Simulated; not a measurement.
Reactions of `CCO[Si](O)(O)O`.

Gas-phase electronic energies from the program, PBE0-D4/def2-TZVP geometries. CCSD(T)/CBS is the MP2 limit (def2-TZVPP, def2-QZVPP) plus CCSD(T) − MP2 in def2-TZVPP, frozen cores. This one scheme is used for every species, atoms too. DFT in def2-TZVPP. Open shells (•) are unrestricted, without spin–orbit coupling. Spin–orbit coupling would lower the free atoms: a little for C, O, Si. def2 core potentials past Kr. Bonds to Ge, Sn are less sure, by a few kJ/mol each and by 10 to 20 or more in all where they break to atoms, as the def2 sets lack core-valence functions. Scalar relativity is left out up to krypton. Each species was taken in one conformer, which may not be the lowest.

| reaction | ωB97X-V (kJ/mol) | PBE0-D4 (kJ/mol) | B2PLYP (kJ/mol) |
| --- | --- | --- | --- |
| `CCO[Si](O)(O)O` + `BO` → `BO[Si](O)(O)O` + `CCO` | 17 | 16 | 15 |
| `CCO[Si](O)(O)O` → `O[Si](O)(O)O` + `C=C` | 82 | 82 | 57 |
| `CCO[Si](O)(O)O` → `CC[O]`• + `O[Si](O)O`• | 535 | 514 | 524 |
| `CCO[Si](O)(O)O` → 2 C• + 8 H• + 4 O• + Si• | 6184 | 6140 | 6112 |
| `CCO[Si](O)(O)O` + `[OH][SnH3]` → `CC[O][SnH3]` + `O[Si](O)(O)O` | 2 | 1 | -1 |
| `CCO[Si](O)(O)O` + `[OH][Ge]([OH])([SiH3])[Cl]` → `C[O][Ge]([OH])([SiH3])[Cl]` + `CO[Si](O)(O)O` | 74 | 77 | 74 |
| `CCO[Si](O)(O)O` + `C[SiH2]O` → `C[SiH](O)[Si](O)(O)O` + `CCO` | 134 | 121 | 141 |
| `CCO[Si](O)(O)O` + `[OH][Al]([F])[Cl]` → `O[Si](O)(O)[O][Al]([F])[Cl]` + `CCO` | -18 | -20 | -20 |
| `CCO[Si](O)(O)O` + H₂ → `CO[Si](O)(O)O` + CH₄ | -47 | -47 | -53 |
| `CCO[Si](O)(O)O` + CH₃OH → `CO[Si](O)(O)O` + `CCO` | 9 | 9 | 8 |

Problem. Give the CCSD(T)/CBS values in the same order. (Estimate.)

Solution. The calculation gave: 16, 62, 555, 6209, -2, 77, 139, -20, -46, 9 kJ/mol.

Largest T1 diagnostic: 0.018, for `CC[O]`•.

Wall-clock times of runs on species here (2 to 15 atoms): PBE0-D4/def2-TZVPP single point (20 runs), 0.05 to 15 s each on 2 to 4 threads, plus one NVIDIA H100 GPU for 3 of the runs; PBE0-D4/def2-TZVP vibrational analysis (17 runs), 0.15 s to 4.1 min each on 2 to 4 threads, plus one NVIDIA H100 GPU for one of the runs. They ran on various AMD EPYC and Arm Neoverse processors (where recorded). Some hosts and some GPUs were shared with other jobs. The program was a development build.
